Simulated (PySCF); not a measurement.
Work out the structure from these simulated measurements.

Elements present: C, Cl, Ga, H and O. Monoisotopic mass: 219.8740 u.

| Item | Value |
| --- | --- |
| NMR, other nuclei | isotropic shieldings of nuclei other than C and H, by class: 300 (1 O), 921 (3 Cl), 1458 (1 Ga) ppm [GIAO B3LYP/pcSseg-1 (pcSseg-2 on Ga)] |
| Rotational structure | rotational constants A, B, C: 1.002, 0.974, 0.856 GHz [PBE0-D3(BJ)/def2-SVP] |
| 1H NMR | chemical shifts (computed TMS as zero) by class: 3.72 (6 H) ppm [GIAO B3LYP/pcSseg-1 (pcSseg-2 on Ga)] |
| XPS | Cl2p3/2 205.5 (×3), C1s 293.5 (×2), O1s 540.7, Cl1s 2828.1 (×3) eV [ΔSCF SCAN, pcX-2 on the ionised atom, pcseg-1 elsewhere, spin-free X2C, 2p3/2 from a spin–orbit splitting computed afterwards within the 2p shell] |
| 13C NMR | chemical shifts (computed TMS as zero) by class: 61.4 (2 C) ppm [GIAO B3LYP/pcSseg-1 (pcSseg-2 on Ga)] |
| Polarisability | 96.6 au [CAM-B3LYP/def2-SVPD] |
| Dipole | 5.72 D [CAM-B3LYP/def2-SVPD] |

The electronic properties come from PySCF, for the isolated species, density fitting. Levels stand in brackets. Geometry: PBE0-D3(BJ)/def2-SVP; no solvent, vibrations or thermal averaging. Relativistic effects, spin–orbit coupling among them, are left out (core-ionisation runs apart) although an element past zinc is present. Each NMR value is the plain mean over a class of atoms that symmetry, rotation or inversion makes alike.

Task: Which formula fits the mass and the elements?

Result: C2H6Cl3GaO (calculated 219.8740). No other formula that holds each of these elements comes within 0.0003 u with a fitting electron parity and a possible valence count.

Task: Give a SMILES that accounts for the data.

Result: 2 carbons fall into 1 class: carbon bonded to O and 3 H (61.4 ppm, 2 C). All hydrogens form one class (3.72 ppm): hydrogen on carbon. The other shieldings belong to: 300 ppm, oxygen bonded to 2 C and Ga; 921 ppm, chlorine bonded to Ga; 1458 ppm, gallium bonded to 3 Cl and O. The core levels belong to: Cl2p3/2 205.5 eV, chlorine bonded to Ga; C1s 293.5 eV, carbon bonded to O and 3 H; O1s 540.7 eV, oxygen bonded to 2 C and Ga; Cl1s 2828.1 eV, chlorine bonded to Ga. One atom of each topological class was ionised and stands for its class. No core level of Ga was computed. The optimised geometry has point group Cs and is an asymmetric top. Structure: Ga(OMe2)Cl3, `C[O](C)->[Ga]([Cl])([Cl])[Cl]`. The assignments are read from this structure; whether some other isomer fits the data as well wasn't checked.

Timing: 4 timed runs behind this (inputs of 13 atoms) took 35 s to 7 min of wall time each, on one thread of Arm Neoverse V1. Among them: B3LYP/pcSseg-1 Ga:pcSseg-2 NMR shielding, 35 s; PBE0-D3(BJ)/def2-SVP geometry optimisation, 6.6 min; TDDFT CAM-B3LYP/def2-SVPD, 7 min. Each time covers all that its run computed. The hosts were shared, so the times are rough.
